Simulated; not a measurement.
Polarisability of the actinium ion Ac2+, [Rn] 7s1, at imaginary frequency. Calculated with a radial shooting solver on a logarithmic mesh with Libxc functionals: scalar-relativistic Kohn-Sham, LDA (Slater exchange, Perdew-Wang correlation), spin-unpolarised, spherical densities, finite nucleus; Fermi nuclear charge, rms radius 5.6697 fm. Response by self-consistent Sternheimer equations with the Hartree and adiabatic LDA kernel, the relativistic mass of each level held fixed and spin-orbit coupling left out.

w (hartree),alpha1(iw) (bohr^3),alpha2(iw) (bohr^5)
0.00266,48.68,2601
0.0143,48.43,1678
0.0360,47.10,708.9
0.0697,43.32,399.9
0.118,36.40,298.1
0.186,27.80,240.7
0.280,20.08,188.5
0.413,14.35,137.4
0.605,10.20,92.75
0.892,6.968,58.12
1.35,4.385,33.32
2.12,2.480,16.83
3.59,1.218,7.059
6.94,0.4593,2.212
17.5,0.1063,0.3931

Static values: alpha1 = 48.69 bohr^3 (7.215 angstrom^3; uncoupled 71.92), alpha2 = 2658 bohr^5, alpha3 = 9960 bohr^7. C6 = 447.9, C8 = 29690, triple-dipole C9 = 14390 atomic units. One-pole (London) frequency 4 C6 / (3 alpha1^2) = 0.252 hartree, against 0.550 for minus the highest occupied eigenvalue.

Time and hardware: the run behind this took 1.1 s (wall time) on one thread (processor not recorded).
